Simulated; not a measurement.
Reaction (ligand exchange at the Si–C bond): `C=[C]([SiH3])[InH][Cl]` + `N=CS` → `[SiH3]/N=C\S` + `C=[CH][InH][Cl]`

Isolated molecules relaxed with PBE0-D4/def2-TZVP; ΔE leaves out vibrations. CCSD(T)/CBS is the MP2 limit (def2-TZVPP, def2-QZVPP) plus CCSD(T) − MP2 in def2-TZVPP, frozen cores. This one scheme is used for every species. Functionals use def2-TZVPP. B3LYP here is the variant with VWN-RPA as its local correlation; programs differ in this. Elements past krypton have def2 core potentials. For In outer-core shells are correlated without core-valence functions, which leaves a few kJ/mol of doubt a bond. Each species was taken in one conformer, which may not be the lowest.

`C=[C]([SiH3])[InH][Cl]`:

Cartesian coordinates in Å:
```
C 0.655 -1.368 0.305
C 0.102 -0.188 0.012
Si 0.300 0.595 -1.660
In -1.019 0.739 1.570
Cl -0.957 -0.657 3.466
H 0.552 -1.846 1.278
H 1.247 -1.919 -0.427
H 0.941 1.932 -1.524
H 1.131 -0.265 -2.546
H -1.034 0.809 -2.285
H -1.918 2.167 1.811
```

`N=CS`:

```xyz
6

N     0.937    0.453    0.287
C     0.040   -0.390    0.009
S    -1.579    0.053   -0.477
H     1.804   -0.014    0.545
H     0.159   -1.479    0.036
H    -1.361    1.377   -0.400
```

`[SiH3]/N=C\S`:

Cartesian coordinates in Å:
```
Si -0.841 0.549 0.899
N -0.593 0.125 -0.754
C 0.337 -0.414 -1.395
S 1.909 -1.024 -0.859
H -2.064 -0.151 1.362
H 0.280 0.189 1.822
H -1.039 2.017 0.960
H 0.249 -0.577 -2.476
H 1.761 -0.715 0.441
```

`C=[CH][InH][Cl]`:

```xyz
8

C     1.142    0.205    0.852
C    -0.099   -0.273    0.823
In   -1.219   -0.201   -0.969
Cl    0.107    0.794   -2.644
H     1.613    0.641   -0.025
H     1.745    0.181    1.758
H    -0.524   -0.698    1.729
H    -2.765   -0.648   -1.525
```

| level | ΔE (kcal/mol) | difference from CCSD(T)/CBS |
| --- | --- | --- |
| PBE-D4 | -7.2 | -0.3 |
| PBE0-D4 | -7.0 | -0.1 |
| ωB97X-V | -7.1 | -0.2 |
| ωB97M-V | -7.2 | -0.3 |
| B2PLYP | -8.4 | -1.5 |
| PBE | -7.4 | -0.5 |
| r2SCAN | -8.3 | -1.4 |
| PBE0 | -7.2 | -0.3 |
| B3LYP | -8.9 | -2.0 |
| HF/def2-TZVPP | -9.1 | -2.2 |
| MP2/def2-TZVPP | -7.1 | -0.2 |
| SCS-MP2/def2-TZVPP | -7.3 | -0.4 |
| CCSD/def2-TZVPP | -6.9 | 0.0 |
| CCSD(T)/def2-TZVPP | -6.7 | 0.2 |
| HF/def2-QZVPP | -9.2 | -2.3 |
| MP2/def2-QZVPP | -7.2 | -0.3 |
| CCSD(T)/CBS | -6.9 | 0 |

Largest T1 diagnostic among the species: 0.015.

In def2-TZVPP, CCSD(T) changes the Hartree–Fock value by +2.3 kcal/mol (the triples alone add +0.1 kcal/mol) and MP2 changes it by +2.0 kcal/mol.

CCSD(T)/CBS has its own doubt, a few kJ/mol and more with outer-core shells, so smaller differences from it don't rank the levels.

Wall times of runs on species here (6 to 11 atoms): PBE-D4/def2-TZVPP single point (4 runs), 1.2 to 4.5 s each on 2 to 4 threads; wB97X-V/def2-TZVPP single point (4 runs), 3.3 to 15 s each on 2 to 4 threads; B97M-V/def2-TZVPP single point (3 runs), 3.8 to 13 s each on 2 to 4 threads; CCSD(T)/def2-QZVPP single point (2 runs), 8 to 20 s each on one NVIDIA H100 GPU, with 2 threads; PBE0-D4/def2-TZVP relaxation (4 runs), 12 to 79 s each on 2 to 4 threads; PBE0-D4/def2-TZVP vibrational analysis (2 runs), 90 s to 1.9 min each on 2 to 4 threads. They ran on various AMD EPYC and Arm Neoverse processors (where recorded). Some hosts and some GPUs were shared, so the times are rough. The program was a development build.
